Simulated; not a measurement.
# Nudged elastic band run: BCl₃H₂

Input:

```yaml
crystal:
  periodic: [false, false, false]
  atoms:
    - { symbol: B, position_ang: [0.036788, 0.402582, -0.170467] }
    - { symbol: H, position_ang: [0.094412, 0.672044, 0.997513] }
    - { symbol: Cl, position_ang: [1.498041, 0.335051, -1.112796] }
    - { symbol: Cl, position_ang: [-1.516567, 0.196467, -0.930342] }
    - { symbol: Cl, position_ang: [0.217861, -2.552828, 1.082492] }
    - { symbol: H, position_ang: [-0.201634, -1.977015, 2.153301] }
basis:
  gaussian: { orbitals: def2-SVP }
hamiltonian:
  xc: pbe0
  dispersion: d4
neb:
  order_check: false
  images: 5
  f_tol: 0.05
  max_iterations: 60
  final_atoms:
    - { symbol: B, position_ang: [0.05289787, -0.69025921, -0.68821556] }
    - { symbol: H, position_ang: [-0.06926011, 0.29805017, 2.35772114] }
    - { symbol: Cl, position_ang: [1.51290677, 0.23339836, -0.90562312] }
    - { symbol: Cl, position_ang: [-1.49780623, 0.05471613, -0.95654516] }
    - { symbol: Cl, position_ang: [0.14409173, -2.36202141, -0.2083473] }
    - { symbol: H, position_ang: [-0.01392904, -0.45758305, 2.420711] }
  initial_path:
    images:
      - { positions_ang: [[0.036788, 0.402582, -0.170467], [0.094412, 0.672044, 0.997513], [1.498041, 0.335051, -1.112796], [-1.516567, 0.196467, -0.930342], [0.217861, -2.552828, 1.082492], [-0.201634, -1.977015, 2.153301]] }
      - { positions_ang: [[0.02149735, 0.27148475, -0.10877955], [0.06137066, 0.43598176, 1.18298161], [1.53164235, 0.24461089, -1.04812179], [-1.55180912, 0.13421914, -0.9239676], [0.18434383, -2.38718882, 0.93322184], [-0.11814407, -1.62280672, 1.98436649]] }
      - { positions_ang: [[0.0062067, 0.1403875, -0.0470921], [0.02832933, 0.19991952, 1.36845021], [1.56524371, 0.15417077, -0.98344758], [-1.58705124, 0.07197129, -0.91759321], [0.15082665, -2.22154964, 0.78395169], [-0.03465414, -1.26859844, 1.81543198]] }
      - { positions_ang: [[-0.00908395, 0.00929025, 0.01459535], [-0.00471201, -0.03614272, 1.55391882], [1.59884506, 0.06373066, -0.91877337], [-1.62229336, 0.00972343, -0.91121881], [0.11730948, -2.05591046, 0.63468153], [0.04883578, -0.91439016, 1.64649748]] }
      - { positions_ang: [[0.01157666, -0.2238929, -0.21967495], [-0.02622804, 0.07525491, 1.82185293], [1.57019896, 0.12028656, -0.91438995], [-1.58079765, 0.024721, -0.92632759], [0.1262369, -2.15794744, 0.35367192], [0.02791418, -0.76212112, 1.90456865]] }
      - { positions_ang: [[0.03223726, -0.45707605, -0.45394525], [-0.04774408, 0.18665254, 2.08978703], [1.54155287, 0.17684246, -0.91000654], [-1.53930194, 0.03971857, -0.94143638], [0.13516431, -2.25998442, 0.07266231], [0.00699257, -0.60985209, 2.16263982]] }
      - { positions_ang: [[0.05289787, -0.69025921, -0.68821556], [-0.06926011, 0.29805017, 2.35772114], [1.51290677, 0.23339836, -0.90562312], [-1.49780623, 0.05471613, -0.95654516], [0.14409173, -2.36202141, -0.2083473], [-0.01392904, -0.45758305, 2.420711]] }
```

Command:

```bash
$ dft run input.yaml --threads 1 --pin off --max-ram 2048MiB --backend cpu --events-out ev --progress --plain --runs-dir out
```

Output, in part (warnings, iteration lines):

```
NEB end point (image 0): max|allowed force component| = 7.773e-3 eV/Å (the criterion of neb.relax_end_points is 1.000e-2)
NEB end point (image 6): max|allowed force component| = 3.008e-2 eV/Å (the criterion of neb.relax_end_points is 1.000e-2)
NEB iter   1: max|band force component| = 3.699e0 eV/Å  barrier→ = 2.5280 eV  barrier← = 3.1314 eV  Δτ_max = 0.2000 Å  (169 SCF iters)
NEB iter   2: max|band force component| = 2.075e0 eV/Å  barrier→ = 1.1146 eV  barrier← = 1.7180 eV  Δτ_max = 0.1954 Å  (154 SCF iters)
NEB iter   3: max|band force component| = 4.572e0 eV/Å  barrier→ = 0.7833 eV  barrier← = 1.3867 eV  Δτ_max = 0.0962 Å  (143 SCF iters)
NEB iter   4: max|band force component| = 1.133e0 eV/Å  barrier→ = 0.7625 eV  barrier← = 1.3659 eV  Δτ_max = 0.1656 Å  (141 SCF iters)
NEB iter   5: max|band force component| = 7.706e-1 eV/Å  barrier→ = 0.7263 eV  barrier← = 1.3297 eV  Δτ_max = 0.1995 Å  (140 SCF iters)
NEB iter   6: max|band force component| = 3.449e0 eV/Å  barrier→ = 0.6730 eV  barrier← = 1.2764 eV  Δτ_max = 0.0961 Å  (144 SCF iters)
NEB iter   7: max|band force component| = 1.205e0 eV/Å  barrier→ = 0.7447 eV  barrier← = 1.3481 eV  Δτ_max = 0.1378 Å  (141 SCF iters)
NEB iter   8: max|band force component| = 8.956e-1 eV/Å  barrier→ = 0.7487 eV  barrier← = 1.3521 eV  Δτ_max = 0.1815 Å  (141 SCF iters)
NEB iter   9: max|band force component| = 3.185e0 eV/Å  barrier→ = 0.7777 eV  barrier← = 1.3811 eV  Δτ_max = 0.0957 Å  (147 SCF iters)
NEB iter  10: max|band force component| = 7.274e-1 eV/Å  barrier→ = 0.7723 eV  barrier← = 1.3757 eV  Δτ_max = 0.1889 Å  (131 SCF iters)
NEB iter  11: max|band force component| = 1.310e0 eV/Å  barrier→ = 0.7415 eV  barrier← = 1.3449 eV  Δτ_max = 0.0970 Å  (144 SCF iters)
NEB iter  12: max|band force component| = 5.126e-1 eV/Å  barrier→ = 0.7259 eV  barrier← = 1.3293 eV  Δτ_max = 0.1970 Å  (135 SCF iters)
NEB iter  13: max|band force component| = 9.601e0 eV/Å  barrier→ = 0.9873 eV  barrier← = 1.5907 eV  Δτ_max = 0.0979 Å  (139 SCF iters)
NEB iter  14: max|band force component| = 2.955e0 eV/Å  barrier→ = 0.6511 eV  barrier← = 1.2545 eV  Δτ_max = 0.1923 Å  (136 SCF iters)
NEB iter  15: max|band force component| = 4.007e0 eV/Å  barrier→ = 0.4873 eV  barrier← = 1.0907 eV  Δτ_max = 0.0881 Å  (149 SCF iters)
NEB iter  16: max|band force component| = 1.898e0 eV/Å  barrier→ = 0.5429 eV  barrier← = 1.1463 eV  Δτ_max = 0.1972 Å  (142 SCF iters)
NEB iter  17: max|band force component| = 1.051e0 eV/Å  barrier→ = 0.7463 eV  barrier← = 1.3497 eV  Δτ_max = 0.1943 Å  (137 SCF iters)
NEB iter  18: max|band force component| = 1.825e1 eV/Å  barrier→ = 2.4463 eV  barrier← = 3.0497 eV  Δτ_max = 0.0981 Å  (146 SCF iters)
NEB iter  19: max|band force component| = 7.911e0 eV/Å  barrier→ = 0.6852 eV  barrier← = 1.2887 eV  Δτ_max = 0.1965 Å  (123 SCF iters)
NEB iter  20: max|band force component| = 6.014e0 eV/Å  barrier→ = 0.6669 eV  barrier← = 1.2703 eV  Δτ_max = 0.1869 Å  (142 SCF iters)
NEB iter  21: max|band force component| = 1.790e0 eV/Å  barrier→ = 0.7854 eV  barrier← = 1.3888 eV  Δτ_max = 0.0861 Å  (149 SCF iters)
NEB iter  22: max|band force component| = 1.500e0 eV/Å  barrier→ = 0.8087 eV  barrier← = 1.4122 eV  Δτ_max = 0.2000 Å  (142 SCF iters)
NEB iter  23: max|band force component| = 5.124e0 eV/Å  barrier→ = 0.7588 eV  barrier← = 1.3622 eV  Δτ_max = 0.1004 Å  (144 SCF iters)
NEB iter  24: max|band force component| = 3.837e0 eV/Å  barrier→ = 0.6758 eV  barrier← = 1.2792 eV  Δτ_max = 0.1812 Å  (140 SCF iters)
NEB iter  25: max|band force component| = 1.966e0 eV/Å  barrier→ = 0.7114 eV  barrier← = 1.3148 eV  Δτ_max = 0.1721 Å  (148 SCF iters)
NEB iter  26: max|band force component| = 1.098e0 eV/Å  barrier→ = 0.7171 eV  barrier← = 1.3206 eV  Δτ_max = 0.1579 Å  (123 SCF iters)
NEB iter  27: max|band force component| = 7.989e-1 eV/Å  barrier→ = 0.7618 eV  barrier← = 1.3652 eV  Δτ_max = 0.1878 Å  (133 SCF iters)
NEB iter  28: max|band force component| = 6.672e0 eV/Å  barrier→ = 0.7445 eV  barrier← = 1.3479 eV  Δτ_max = 0.1029 Å  (142 SCF iters)
NEB iter  29: max|band force component| = 9.561e-1 eV/Å  barrier→ = 0.7368 eV  barrier← = 1.3402 eV  Δτ_max = 0.1954 Å  (123 SCF iters)
NEB iter  30: max|band force component| = 3.348e0 eV/Å  barrier→ = 0.8186 eV  barrier← = 1.4220 eV  Δτ_max = 0.1008 Å  (139 SCF iters)
NEB iter  31: max|band force component| = 8.046e-1 eV/Å  barrier→ = 0.7981 eV  barrier← = 1.4015 eV  Δτ_max = 0.1935 Å  (142 SCF iters)
NEB iter  32: max|band force component| = 6.367e-1 eV/Å  barrier→ = 0.7775 eV  barrier← = 1.3809 eV  Δτ_max = 0.1927 Å  (140 SCF iters)
NEB iter  33: max|band force component| = 2.241e0 eV/Å  barrier→ = 0.8054 eV  barrier← = 1.4088 eV  Δτ_max = 0.1026 Å  (149 SCF iters)
NEB iter  34: max|band force component| = 8.307e-1 eV/Å  barrier→ = 0.7960 eV  barrier← = 1.3994 eV  Δτ_max = 0.1927 Å  (138 SCF iters)
NEB iter  35: max|band force component| = 1.795e0 eV/Å  barrier→ = 0.8046 eV  barrier← = 1.4080 eV  Δτ_max = 0.1016 Å  (146 SCF iters)
NEB iter  36: max|band force component| = 1.156e0 eV/Å  barrier→ = 0.7940 eV  barrier← = 1.3974 eV  Δτ_max = 0.1228 Å  (139 SCF iters)
NEB iter  37: max|band force component| = 9.138e-1 eV/Å  barrier→ = 0.8003 eV  barrier← = 1.4037 eV  Δτ_max = 0.0813 Å  (142 SCF iters)
NEB iter  38: max|band force component| = 6.367e-1 eV/Å  barrier→ = 0.7999 eV  barrier← = 1.4033 eV  Δτ_max = 0.1961 Å  (122 SCF iters)
NEB iter  39: max|band force component| = 1.508e0 eV/Å  barrier→ = 0.7821 eV  barrier← = 1.3855 eV  Δτ_max = 0.1006 Å  (146 SCF iters)
NEB iter  40: max|band force component| = 8.930e-1 eV/Å  barrier→ = 0.7838 eV  barrier← = 1.3873 eV  Δτ_max = 0.0502 Å  (129 SCF iters)
NEB iter  41: max|band force component| = 6.752e-1 eV/Å  barrier→ = 0.7547 eV  barrier← = 1.3581 eV  CI = image 3  Δτ_max = 0.1043 Å  (142 SCF iters)
NEB iter  42: max|band force component| = 1.366e0 eV/Å  barrier→ = 0.7774 eV  barrier← = 1.3808 eV  CI = image 3  Δτ_max = 0.0482 Å  (136 SCF iters)
NEB iter  43: max|band force component| = 4.445e-1 eV/Å  barrier→ = 0.7938 eV  barrier← = 1.3972 eV  CI = image 3  Δτ_max = 0.0976 Å  (131 SCF iters)
NEB iter  44: max|band force component| = 3.292e-1 eV/Å  barrier→ = 0.8032 eV  barrier← = 1.4066 eV  CI = image 3  Δτ_max = 0.0964 Å  (129 SCF iters)
NEB iter  45: max|band force component| = 2.136e0 eV/Å  barrier→ = 0.8054 eV  barrier← = 1.4088 eV  CI = image 3  Δτ_max = 0.0493 Å  (126 SCF iters)
NEB iter  46: max|band force component| = 9.223e-1 eV/Å  barrier→ = 0.8054 eV  barrier← = 1.4089 eV  CI = image 3  Δτ_max = 0.0987 Å  (123 SCF iters)
NEB iter  47: max|band force component| = 1.822e0 eV/Å  barrier→ = 0.8057 eV  barrier← = 1.4091 eV  CI = image 3  Δτ_max = 0.0498 Å  (131 SCF iters)
NEB iter  48: max|band force component| = 4.000e-1 eV/Å  barrier→ = 0.8058 eV  barrier← = 1.4092 eV  CI = image 3  Δτ_max = 0.0657 Å  (130 SCF iters)
NEB iter  49: max|band force component| = 2.124e-1 eV/Å  barrier→ = 0.8058 eV  barrier← = 1.4092 eV  CI = image 3  Δτ_max = 0.0997 Å  (126 SCF iters)
NEB iter  50: max|band force component| = 3.204e0 eV/Å  barrier→ = 0.8058 eV  barrier← = 1.4092 eV  CI = image 3  Δτ_max = 0.0500 Å  (120 SCF iters)
NEB iter  51: max|band force component| = 1.129e0 eV/Å  barrier→ = 0.8058 eV  barrier← = 1.4092 eV  CI = image 3  Δτ_max = 0.0374 Å  (122 SCF iters)
NEB iter  52: max|band force component| = 1.934e-1 eV/Å  barrier→ = 0.8058 eV  barrier← = 1.4092 eV  CI = image 3  Δτ_max = 0.0154 Å  (125 SCF iters)
NEB iter  53: max|band force component| = 1.413e-1 eV/Å  barrier→ = 0.8058 eV  barrier← = 1.4092 eV  CI = image 3  Δτ_max = 0.1015 Å  (115 SCF iters)
NEB iter  54: max|band force component| = 2.882e0 eV/Å  barrier→ = 0.8058 eV  barrier← = 1.4092 eV  CI = image 3  Δτ_max = 0.0491 Å  (120 SCF iters)
NEB iter  55: max|band force component| = 1.113e0 eV/Å  barrier→ = 0.8058 eV  barrier← = 1.4092 eV  CI = image 3  Δτ_max = 0.0888 Å  (115 SCF iters)
NEB iter  56: max|band force component| = 2.166e0 eV/Å  barrier→ = 0.8058 eV  barrier← = 1.4092 eV  CI = image 3  Δτ_max = 0.0463 Å  (115 SCF iters)
NEB iter  57: max|band force component| = 7.415e-1 eV/Å  barrier→ = 0.8058 eV  barrier← = 1.4092 eV  CI = image 3  Δτ_max = 0.0843 Å  (118 SCF iters)
NEB iter  58: max|band force component| = 1.603e0 eV/Å  barrier→ = 0.8058 eV  barrier← = 1.4092 eV  CI = image 3  Δτ_max = 0.0416 Å  (123 SCF iters)
NEB iter  59: max|band force component| = 8.793e-1 eV/Å  barrier→ = 0.8058 eV  barrier← = 1.4092 eV  CI = image 3  Δτ_max = 0.0430 Å  (119 SCF iters)
NEB iter  60: max|band force component| = 2.147e-1 eV/Å  barrier→ = 0.8058 eV  barrier← = 1.4092 eV  CI = image 3  Δτ_max = 0.0844 Å  (121 SCF iters)
Error: NEB band did not converge after 60 iterations: max|band force component| = 2.15e-1 eV/Å (threshold 5.0e-2); raise `neb.max_iterations` in a new run, which can start from the last band evaluated (`neb.initial_path`, with `crystal.atoms` and `neb.final_atoms` set to its first and last images), …
```

It did not converge within its limit. The band didn't meet its force threshold, so its energies are provisional: the largest band force was still 0.21 eV/Å, and over the last iterations the top stayed at 0.81 eV. The orbitals stay closed-shell, which can raise the energy where a bond breaks towards radicals; this wasn't checked here.

Final band (atoms are numbered from 1 in the order of the input):

```tsv
image	path coordinate (Å)	energy (kcal/mol)	B1–H2 (Å)	Cl5–H6 (Å)	B1–Cl5 (Å)
0	0.00	0.0	1.20	1.29	3.22
1	0.66	0.6	1.20	1.29	3.18
2	1.31	4.6	1.21	1.30	2.73
3	1.97	18.6	1.30	1.53	2.10
4	2.69	-1.5	1.86	2.18	1.79
5	3.41	-12.0	2.60	2.73	1.74
6	4.13	-13.9	3.20	3.25	1.74
```

The run took 13 min on 1 thread of Arm Neoverse V1, with other jobs on the host, peak memory 0.16 GiB.
